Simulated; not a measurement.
Reactions of C3H7GaS (`C=C(S)[CH2][GaH2]`).

Calculated with an electronic-structure code (gas phase, PBE0-D4/def2-TZVP geometries, no zero-point term in ΔE). CCSD(T)/CBS is the MP2 limit (def2-TZVPP, def2-QZVPP) plus CCSD(T) − MP2 in def2-TZVPP, frozen cores. This one scheme is used for every species, atoms too. Functionals use def2-TZVPP. No spin–orbit coupling; open shells (•) take unrestricted orbitals. Spin–orbit coupling would lower the free atoms: a little for C, S; clearly for Ga. For Ga, Se outer-core shells are correlated without core-valence functions, so the limit isn't a true one: a few kJ/mol of doubt a bond, and 10 to 20 or more in all where bonds break to atoms. Scalar relativity is left out up to krypton. Each species was taken in one conformer, which may not be the lowest. Close contacts that the SMILES don't draw, and that count in the energies: Ga···S 2.69 Å in `C=C(S)[CH2][GaH2]`.

```json
{"reaction": "`C=C(S)[CH2][GaH2]` + H–F → `C=C(F)S` + `[CH3][GaH2]`", "ωB97M-V (kJ/mol)": "53", "CCSD/CBS(def2) (kJ/mol)": "67", "HF/CBS(def2) (kJ/mol)": "23"}
{"reaction": "`C=C(S)[CH2][GaH2]` + H₂Se → `C=C(S)C[SeH]` + `[GaH3]`", "ωB97M-V (kJ/mol)": "51", "CCSD/CBS(def2) (kJ/mol)": "52", "HF/CBS(def2) (kJ/mol)": "33"}
{"reaction": "`C=C(S)[CH2][GaH2]` + H₂ → `[CH3][GaH2]` + `C=CS`", "ωB97M-V (kJ/mol)": "-35", "CCSD/CBS(def2) (kJ/mol)": "-40", "HF/CBS(def2) (kJ/mol)": "-81"}
{"reaction": "`C=C(S)[CH2][GaH2]` → 3 C• + Ga• + 7 H• + S•", "ωB97M-V (kJ/mol)": "4224", "CCSD/CBS(def2) (kJ/mol)": "4149", "HF/CBS(def2) (kJ/mol)": "3066"}
{"reaction": "`C=C(S)[CH2][GaH2]` + H₂ → `C=C[CH2][GaH2]` + H₂S", "ωB97M-V (kJ/mol)": "-50", "CCSD/CBS(def2) (kJ/mol)": "-57", "HF/CBS(def2) (kJ/mol)": "-76"}
{"reaction": "`C=C(S)[CH2][GaH2]` → `C/C=[CH]\\[GaH][SH]`", "ωB97M-V (kJ/mol)": "-131", "CCSD/CBS(def2) (kJ/mol)": "-140", "HF/CBS(def2) (kJ/mol)": "-162"}
{"reaction": "`C=C(S)[CH2][GaH2]` + H–F → `C=C(S)CF` + `[GaH3]`", "ωB97M-V (kJ/mol)": "83", "CCSD/CBS(def2) (kJ/mol)": "96", "HF/CBS(def2) (kJ/mol)": "40"}
{"reaction": "`C=C(S)[CH2][GaH2]` + H₂O → `O[CH2][GaH2]` + `C=CS`", "ωB97M-V (kJ/mol)": "102", "CCSD/CBS(def2) (kJ/mol)": "106", "HF/CBS(def2) (kJ/mol)": "66"}
```

Task: Give the CCSD(T)/CBS values in the same order. (Best estimate.)

Result: the program gave: 73, 54, -30, 4218, -51, -135, 103, 114 kJ/mol.

Largest T1 diagnostic: 0.013, for Ga•.

Wall-clock times of runs on species here (2 to 12 atoms): PBE0-D4/def2-TZVPP single point (15 runs), 0.05 to 9 s each; B97M-V/def2-TZVPP single point (11 runs), 0.15 to 7.5 s each; CCSD(T)/def2-QZVPP single point (7 runs), 0.15 s to 5.6 min each; PBE0-D4/def2-TZVP relaxation (15 runs), 0.15 s to 1.8 min each; CCSD(T)/def2-TZVPP single point (15 runs), 0.1 s to 10 min each; MP2/def2-QZVPP single point (8 runs), 9 to 75 s each. They ran on 2 to 4 threads of various AMD EPYC, Arm Neoverse and Intel Xeon processors (where recorded). Some hosts were shared with other jobs. The program was a development build.
